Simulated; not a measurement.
The gradient vanishes at this geometry of TaO2(OH) (point group Cs).

```xyz
5

Ta    -0.5426     0.0000    -0.1255
O     -1.6210     0.0000     1.2563
O     -1.3862     0.0000    -1.6633
O      1.4077     0.0000    -0.0420
H      2.1422     0.0000     0.5746
```
Charge 0, spin multiplicity 1.

### Question
Is this stationary point a minimum or a saddle point for B3LYP (VWN5)-D3(BJ)/def2-TZVP with def2 ECPs, restricted as run? Give the evidence from the Hessian.

### Answer
First-order saddle, 148i cm⁻¹. Harmonic wavenumbers (cm⁻¹): 148i, 188, 286, 363, 526, 677 (the lowest ones). The lowest imaginary mode moves mainly H5, O2, O3. Stepping along it and relaxing lowers the energy by 30.92 kJ/mol: the bonds are kept, in a shape that is pyramidal, angles summing to 326° (that point against this one: sorted bond angles differing by up to 16°; H–O–Ta–O torsions 2/116° against 0/180°), and the point group is then C1 (minimum). The finite-difference Hessian keeps the D3 coordination weights fixed. Spin–orbit coupling is left out, which matters for heavy atoms.
